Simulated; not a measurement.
NbSe(OEt)3 (C6H15NbO3Se). Total charge 0; singlet. Geometry r2SCAN-D4/def2-SVP; atoms count from 1.

```xyz
26

Nb   -0.044   -0.082   -0.043
Se    0.849    1.895    0.753
O    -1.310   -0.720    1.187
C    -2.018   -0.523    2.395
C    -2.925    0.689    2.311
H    -2.602   -1.440    2.590
H    -1.291   -0.408    3.219
H    -3.475    0.823    3.256
H    -2.333    1.598    2.121
H    -3.658    0.570    1.497
O     1.342   -1.332   -0.246
C     2.713   -1.632   -0.073
C     3.082   -1.695    1.395
H     2.906   -2.600   -0.570
H     3.314   -0.864   -0.594
H     4.150   -1.940    1.513
H     2.894   -0.723    1.878
H     2.490   -2.466    1.913
O    -0.864    0.244   -1.700
C    -1.146    1.166   -2.734
C     0.119    1.597   -3.448
H    -1.847    0.676   -3.433
H    -1.666    2.040   -2.299
H    -0.119    2.307   -4.256
H     0.806    2.091   -2.743
H     0.632    0.728   -3.889
```

In the def2 sets Nb takes a core potential; there is no spin–orbit coupling.

(1) Estimate the Mulliken populations from the PBE0/def2-TZVP orbitals of the program.

(2) And the Mayer bond orders between bonded heavy atoms (over 0.3)?

Results:

(1) 
| atom | charge (e) | d electrons |
| --- | --- | --- |
| Nb1 | 1.47 | 2.80 |
| Se2 | -0.49 | – |
| O3 | -0.57 | – |
| C4 | 0.01 | – |
| C5 | -0.38 | – |
| H6 | 0.11 | – |
| H7 | 0.11 | – |
| H8 | 0.12 | – |
| H9 | 0.15 | – |
| H10 | 0.12 | – |
| O11 | -0.57 | – |
| C12 | 0.01 | – |
| C13 | -0.38 | – |
| H14 | 0.11 | – |
| H15 | 0.11 | – |
| H16 | 0.12 | – |
| H17 | 0.15 | – |
| H18 | 0.12 | – |
| O19 | -0.57 | – |
| C20 | 0.01 | – |
| C21 | -0.38 | – |
| H22 | 0.11 | – |
| H23 | 0.11 | – |
| H24 | 0.12 | – |
| H25 | 0.15 | – |
| H26 | 0.12 | – |
Mulliken values and Mayer orders depend strongly on the basis.

(2) Nb1–Se2 2.12 (2.31 Å); Nb1–O3 0.95 (1.88 Å); Nb1–O11 0.95 (1.88 Å); Nb1–O19 0.95 (1.88 Å); O3–C4 0.92 (1.41 Å); C4–C5 1.02 (1.52 Å); O11–C12 0.92 (1.41 Å); C12–C13 1.02 (1.52 Å); O19–C20 0.92 (1.41 Å); C20–C21 1.02 (1.52 Å).
